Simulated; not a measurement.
Species: Ge4+. Configuration: [Ne] 3s2 3p5.75 3d10 4p0.25 (fractional occupations, a model configuration). Method: scalar-relativistic Kohn-Sham, MS2 meta-GGA, spin-polarised, spherical densities, finite nucleus; open shells are filled with parallel spins first; meta-GGA in the generalised Kohn-Sham scheme; Fermi nuclear charge, rms radius 4.0742 fm; computed with a radial shooting solver on a logarithmic mesh with Libxc functionals.

Local quantities along the radius. ELF = 1/(1 + alpha^2) is the electron localisation function; alpha = (tau - tau_W)/tau_unif compares the Pauli kinetic energy density with that of the uniform gas (summed over spins); s = |grad rho|/(2 (3 pi^2)^(1/3) rho^(4/3)) is the reduced gradient; 4 pi r^2 rho is in e/bohr; -r V(r) is the screened charge that the Kohn-Sham potential of spin up presents (atomic units). tau is taken from the large components.

r (bohr)	ELF	alpha	s	4 pi r^2 rho	-r V(r)
0.001572	1.000	0.01815	0.5531	0.7564	31.82
0.002048	1.000	0.01820	0.5154	1.226	31.76
0.002666	1.000	0.01865	0.4887	1.969	31.68
0.003472	1.000	0.01956	0.4712	3.125	31.58
0.004521	1.000	0.02111	0.4617	4.882	31.45
0.005886	0.999	0.02355	0.4596	7.476	31.28
0.007665	0.999	0.02738	0.4650	11.15	31.05
0.009981	0.999	0.03351	0.4784	16.07	30.76
0.013	0.998	0.04377	0.5014	22.16	30.39
0.01692	0.996	0.06208	0.5362	28.87	29.92
0.02204	0.991	0.09760	0.5857	35.00	29.35
0.02869	0.971	0.1735	0.6517	38.81	28.65
0.03736	0.891	0.3504	0.7270	38.85	27.79
0.04865	0.633	0.7615	0.7680	35.47	26.23
0.06335	0.337	1.402	0.6636	31.94	25.18
0.08249	0.314	1.479	0.4106	32.89	23.65
0.1074	0.552	0.9004	0.2890	39.43	21.97
0.1399	0.768	0.5494	0.3632	45.46	20.23
0.1821	0.778	0.5334	0.5267	42.39	18.04
0.2371	0.496	1.007	0.6688	30.94	15.67
0.3088	0.230	1.828	0.4704	23.07	13.34
0.4021	0.446	1.114	0.2145	25.30	11.09
0.5236	0.731	0.6067	0.3118	28.63	9.214
0.6817	0.763	0.5579	0.5188	23.48	7.348
0.8877	0.621	0.7815	0.8109	13.14	5.751
1.156	0.310	1.490	1.262	5.190	5.156
1.505	0.080	3.380	1.956	1.558	4.711
1.96	0.024	6.313	2.800	0.4157	4.503
2.552	0.023	6.566	3.979	0.1141	4.378
3.323	0.015	8.205	7.594	0.02499	4.303
4.327	0.002	24.32	20.38	0.002690	4.178

On this mesh the ELF has minima near r = 0.073, 0.31 bohr, which separate the shells, and maxima near 0.16 (0.80), 0.60 (0.77).

The calculation behind this needed 0.14 s of wall time on one thread of Arm Neoverse V2. The host was shared with other jobs, which can slow a run.
